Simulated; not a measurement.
Reactions of `C[CH2][Zn][Cl]`.

Computed with an electronic-structure code on PBE0-D4/def2-TZVP structures; ΔE is electronic, products minus reactants. CCSD(T)/CBS is the MP2 limit (def2-TZVPP, def2-QZVPP) plus CCSD(T) − MP2 in def2-TZVPP, frozen cores. This one scheme is used for every species, atoms too. Functionals use def2-TZVPP. No spin–orbit coupling; open shells (•) take unrestricted orbitals. Spin–orbit coupling would lower the free atoms: a little for C, Cl. def2 core potentials past Kr. Bonds to Bi, Br, Te, Zn are less sure, by a few kJ/mol each and by 10 to 20 or more in all where they break to atoms, as the def2 sets lack core-valence functions. Scalar relativity is left out up to krypton. One conformer a species, not always the lowest.

```tsv
reaction	CCSD(T)/CBS(def2) (kcal/mol)
`C[CH2][Zn][Cl]` + H–F → `C[CH2][Zn][F]` + HCl	14.6
`C[CH2][Zn][Cl]` + `C=CBCl` → `C[CH2][ZnH]` + `C=CB(Cl)Cl`	?
`C[CH2][Zn][Cl]` + `CC` → `C[CH2][Zn][CH2]C` + HCl	44.1
`C[CH2][Zn][Cl]` + H₂S → `C[CH2][Zn][SH]` + HCl	?
`C[CH2][Zn][Cl]` + H₂ → `C[CH2][ZnH]` + HCl	32.7
`C[CH2][Zn][Cl]` + `[SiH3][TeH]` → `[SiH3][Zn][Cl]` + `CC[TeH]`	8.4
`C[CH2][Zn][Cl]` + HBr → `[Cl][Zn][Br]` + `CC`	-40.2
`C[CH2][Zn][Cl]` → 2 C• + Cl• + 5 H• + Zn (atom)	726.2
`C[CH2][Zn][Cl]` + `[CH3][Bi]([F])[F]` → `C[CH2][Zn][F]` + `[CH3][Bi]([F])[Cl]`	5.0
`C[CH2][Zn][Cl]` + H₂S → `[SH][Zn][Cl]` + `CC`	?
```

Q: Fill in the missing values. (Estimate.)

A: Computed: `C[CH2][Zn][Cl]` + `C=CBCl` → `C[CH2][ZnH]` + `C=CB(Cl)Cl`: +17.1 kcal/mol; `C[CH2][Zn][Cl]` + H₂S → `C[CH2][Zn][SH]` + HCl: +11.2 kcal/mol; `C[CH2][Zn][Cl]` + H₂S → `[SH][Zn][Cl]` + `CC`: -27.6 kcal/mol.

Largest T1 diagnostic: 0.017, for Zn (atom).

Wall-clock times of runs on species here (2 to 15 atoms): PBE0-D4/def2-TZVPP single point (20 runs), 0.05 to 7.5 s each on 2 to 4 threads, plus one NVIDIA H100 GPU for one of the runs; PBE0-D4/def2-TZVP vibrational analysis (20 runs), 0.15 s to 7.7 min each on 2 to 4 threads, plus one NVIDIA H100 GPU for one of the runs. They ran on various AMD EPYC and Arm Neoverse processors (where recorded). Some hosts and some GPUs were shared with other jobs. The program was a development build.
